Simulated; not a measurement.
The numbers below are computed, except where a source is named.
All-electron atom: Cd4+ in [Kr] 4d8.

Level of theory: scalar-relativistic Kohn-Sham, r2SCAN, spin-unpolarised, spherical densities, finite nucleus; meta-GGA in the generalised Kohn-Sham scheme; Fermi nuclear charge, rms radius 4.6087 fm (a radial shooting solver on a logarithmic mesh with Libxc functionals).

Energy parts (eV):
total: -152137.257
kinetic: 158318.608
electron-nucleus: -365454.592
Hartree: 59164.856
exchange-correlation: -4166.130

Orbitals (lengths in bohr, moments of r in powers of bohr; <r^-3> diverges for s and p1/2):
orbital	occ.	eigenvalue (eV)	<r^-3>	<r^2>
1s	2	-26631.57	-	0.001250
2s	2	-4015.684	-	0.02042
2p	6	-3606.041	4069	0.01611
3s	2	-799.2697	-	0.1461
3p	6	-663.8341	739.1	0.1475
3d	10	-452.4115	100.8	0.1331
4s	2	-162.4810	-	0.8624
4p	6	-122.0656	127.1	1.017
4d	8	-62.8646	12.18	1.541

The highest occupied level is 4d at -62.865 eV. Summed over all electrons, <r^2> = 22.81 bohr^2, which gives a Langevin (diamagnetic) susceptibility term of -18.1 x 10^-6 cm^3/mol. The density falls to 0.001 e/bohr^3 at r = 2.84 bohr.

Timing: the run behind this took 0.08 s (wall time) on one thread (processor not recorded).
